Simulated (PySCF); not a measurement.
**AtO⁻: from constants to spectrum**

RHF-CCSD(T) constants of AtO⁻, ¹Σ⁺ (singlet), closed shell (PySCF, scalar-relativistic core potentials, basis sets At aug-cc-pVDZ-PP with ECP60, O aug-cc-pVDZ; masses 209.9871 and 15.9949 u):

* ωe: 513.2 cm⁻¹
* ωexe: 3.39 cm⁻¹
* Be: 0.25603 cm⁻¹
* αe: 0.00209 cm⁻¹
* D (centrifugal): 2.55e-07 cm⁻¹

**Question.** Give the vibrational terms G(v) and spacings up to v = 6.

**Answer.** G(v) = ωe(v+½) − ωexe(v+½)².

```json
{"v": "0", "G(v) (cm⁻¹)": "255.8", "G(v) − G(v−1)": "", "Bv (cm⁻¹)": "0.2550"}
{"v": "1", "G(v) (cm⁻¹)": "762.2", "G(v) − G(v−1)": "506.4", "Bv (cm⁻¹)": "0.2529"}
{"v": "2", "G(v) (cm⁻¹)": "1261.8", "G(v) − G(v−1)": "499.6", "Bv (cm⁻¹)": "0.2508"}
{"v": "3", "G(v) (cm⁻¹)": "1754.7", "G(v) − G(v−1)": "492.9", "Bv (cm⁻¹)": "0.2487"}
{"v": "4", "G(v) (cm⁻¹)": "2240.8", "G(v) − G(v−1)": "486.1", "Bv (cm⁻¹)": "0.2466"}
{"v": "5", "G(v) (cm⁻¹)": "2720.1", "G(v) − G(v−1)": "479.3", "Bv (cm⁻¹)": "0.2445"}
{"v": "6", "G(v) (cm⁻¹)": "3192.6", "G(v) − G(v−1)": "472.5", "Bv (cm⁻¹)": "0.2424"}
```

A state of this spin cannot dissociate to the ground-state fragments, so its own limit lies higher than the one that De refers to.

Correlated steps freeze 5 core orbitals. Spin–orbit coupling is left out, which matters for elements this heavy, above all for dissociation energies. The CCSD T1 diagnostic is raised, a sign that a single reference may not be enough here.
